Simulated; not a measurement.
Initial-state core-level shifts of the rutherfordium ion Rf3+ when its valence configuration changes from [Rn] 5f14 7s1. Calculated with a radial shooting solver on a logarithmic mesh with Libxc functionals: scalar-relativistic Kohn-Sham, PBE, spin-polarised, spherical densities, finite nucleus; open shells are filled with parallel spins first (spin-orbit coupling, left out, can overturn this in heavy ions); Fermi nuclear charge, rms radius 5.95 fm (estimated from 0.836 A^(1/3) + 0.57 fm). Shifts are changes of the shell-averaged eigenvalues in eV (positive: less bound); the change of the density at the nucleus, which sets a Mossbauer isomer shift, is in e/bohr^3, on a base of 1.951e+07.

| valence | 1s | 2s | 3p | 4p | density at nucleus |
|---|---|---|---|---|---|
| 5f14 7p1 | -1.843 | -1.825 | -1.816 | -1.820 | -822 |
| 5f14 7s0.5 7p0.5 | -0.924 | -0.916 | -0.912 | -0.914 | -410 |
| 5f12 6d2 7p1 | -15.606 | -16.234 | -17.199 | -16.927 | -229 |
| 5f10 6d4 7p1 | -29.945 | -31.325 | -33.476 | -32.772 | +429 |
| 5f13 7s1 7p1 | -10.783 | -11.178 | -11.581 | -11.448 | +412 |
| 5f14 6d1 | +1.954 | +2.044 | +2.006 | +1.996 | -846 |
| 5f13 7s2 | -9.043 | -9.453 | -9.861 | -9.724 | +1304 |
| 5f12 7p3 | -23.632 | -24.454 | -25.301 | -24.985 | -132 |
| 5f8 6d4 7s2 7p1 | -50.401 | -52.902 | -56.307 | -54.914 | +3630 |

Timing: 10 timed runs behind this took 0.36 to 0.48 s of wall time each (median 0.45 s), on one thread (processor not recorded).
